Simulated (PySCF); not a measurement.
Ga(OH)3(OH2) (GaH₅O₄), SMILES O.[Ga]([OH])([OH])[OH] (of its parts, which are bonded in the computed structure), neutral, multiplicity 1. Atoms are numbered in the order given.

```xyz
10

Ga     0.1076     0.2029     0.0125
O      0.9463    -0.6329    -1.3638
H      1.9050    -0.6621    -1.2991
O      0.6004    -0.2915     1.6702
H      0.4642     0.3936     2.3315
O     -0.7012     1.7819    -0.1825
H     -0.8262     2.0285    -1.1039
O     -1.2386    -1.4027    -0.1540
H     -1.0877    -1.8273     0.7050
H     -0.6453    -1.8594    -0.7812
```
Charge 0, spin multiplicity 1.

Geometry: PBE0-D3(BJ)/def2-SVP. The structure was generated by enumeration; whether it is a known compound was not checked. Other conformers were not sampled.

The numbers are results of PBE/pcSseg-1 (PySCF), not measurements.

GIAO shieldings, no solvent; atoms listed in one row are averaged. δ = σ(ref) − σ: ¹⁷O against H2O (σ = 334.3 ppm); ¹H against TMS (σ = 31.49 ppm), references at their B3LYP-D3(BJ)/def2-TZVP geometries, non-relativistic.

Problem. Estimate the chemical shifts. (Estimate from the structure and the level; the computed values follow.)

Solution. 
```json
[
 {"nucleus": "¹⁷O", "atoms": "O8", "count": "1", "δ (ppm)": "68.4"},
 {"nucleus": "¹⁷O", "atoms": "O6", "count": "1", "δ (ppm)": "31.6"},
 {"nucleus": "¹⁷O", "atoms": "O4", "count": "1", "δ (ppm)": "28.2"},
 {"nucleus": "¹⁷O", "atoms": "O2", "count": "1", "δ (ppm)": "28.1"},
 {"nucleus": "¹H", "atoms": "H10", "count": "1", "δ (ppm)": "4.14"},
 {"nucleus": "¹H", "atoms": "H9", "count": "1", "δ (ppm)": "2.88"},
 {"nucleus": "¹H", "atoms": "H5", "count": "1", "δ (ppm)": "1.07"},
 {"nucleus": "¹H", "atoms": "H7", "count": "1", "δ (ppm)": "1.07"},
 {"nucleus": "¹H", "atoms": "H3", "count": "1", "δ (ppm)": "0.73"}
]
```
